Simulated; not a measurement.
Geometry optimisation, DFT PBE, scalar-relativistic, plane waves, PAW.

The input (input.yaml):

```yaml
accuracy: low
crystal:
  lattice:
    - [7.398, 0.0, 0.0]
    - [-3.699, 6.406856, 0.0]
    - [0.0, 0.0, 12.0]
  atoms:
    - { symbol: C, position: [0.0, 0.0, 0.0833333] }
    - { symbol: C, position: [0.2222222, 0.1111111, 0.0833333] }
    - { symbol: C, position: [0.0, 0.3333333, 0.0833333] }
    - { symbol: C, position: [0.2222222, 0.4444444, 0.0833333] }
    - { symbol: C, position: [0.0, 0.6666667, 0.0833333] }
    - { symbol: C, position: [0.2222222, 0.7777778, 0.0833333] }
    - { symbol: C, position: [0.3333333, 0.0, 0.0833333] }
    - { symbol: C, position: [0.5555556, 0.1111111, 0.0833333] }
    - { symbol: C, position: [0.3333333, 0.3333333, 0.0833333] }
    - { symbol: C, position: [0.5555556, 0.4444444, 0.0833333] }
    - { symbol: C, position: [0.3333333, 0.6666667, 0.0833333] }
    - { symbol: C, position: [0.5555556, 0.7777778, 0.0833333] }
    - { symbol: C, position: [0.6666667, 0.0, 0.0833333] }
    - { symbol: C, position: [0.8888889, 0.1111111, 0.0833333] }
    - { symbol: C, position: [0.6666667, 0.3333333, 0.0833333] }
    - { symbol: C, position: [0.8888889, 0.4444444, 0.0833333] }
    - { symbol: C, position: [0.6666667, 0.6666667, 0.0833333] }
    - { symbol: C, position: [0.8888889, 0.7777778, 0.0833333] }
    - { symbol: C, position: [0.1520606, 0.1735395, 0.1925], spin: 1.0 }
    - { symbol: H, position: [0.155072, 0.1688101, 0.2841667] }
magnetization:
  spin_polarized: true
basis:
  ecutwfc: 420.0
kpoints:
  mp_grid: { grid: [2, 2, 1] }
hamiltonian:
  xc: pbe
scf:
  occupations: { method: fermi_dirac, width: 0.02 }
  lower_state_search: "off"
relax:
  f_tol: 0.08
  max_steps: 25
  adjacent_minimum: "off"
```

Launched with:

```bash
$ dft run input.yaml --threads 1 --pin off --max-ram 3072MiB --backend cpu --events-out ev --progress --plain --runs-dir out
```

**Question.** Where does it end, and by what steps?

**Answer.** The calculation hadn't finished when its time ran out. Limits of this set-up: coarse k mesh, slab without dipole correction, low accuracy level. After 10 steps the energy has fallen by 2.281 eV; H20 moved furthest, 1.17 Å.

```
step  energy less start (eV)  largest force component (eV/Å)  accepted
   0                  0.0000                           1.985       yes
   1                 -0.8712                           1.353       yes
   2                 -1.5300                           1.135       yes
   3                 -1.9462                           1.030       yes
   4                 -2.1646                           0.454       yes
   5                 -2.2407                           0.540       yes
   6                 -2.2688                           0.628       yes
   7                 -2.2813                           0.682       yes
   8                 -2.2811                           0.551        no
   9                 -2.2813                           0.682       yes
  10                 -2.2812                           0.551        no
```

```xyz
20
Lattice="7.3980 0.0000 0.0000 -3.6990 6.4069 0.0000 0.0000 0.0000 12.0000" Properties=species:S:1:pos:R:3
C -0.069 0.106 1.285
C 1.215 0.719 0.829
C -1.337 2.193 0.939
C -0.119 2.897 1.018
C -2.550 4.322 1.010
C -1.289 5.010 0.840
C 2.457 0.002 0.711
C 3.645 0.742 0.841
C 1.103 2.137 1.285
C 2.397 2.883 1.221
C -0.064 4.299 0.960
C 1.163 5.020 1.066
C 4.873 0.037 0.961
C 6.061 0.785 1.019
C 3.611 2.179 1.012
C 4.826 2.906 0.960
C 2.407 4.301 1.216
C 3.631 5.020 1.221
C 0.837 0.936 2.266
H 1.499 0.550 3.060
```

The run took 13 min on 1 CPU thread of a shared host.
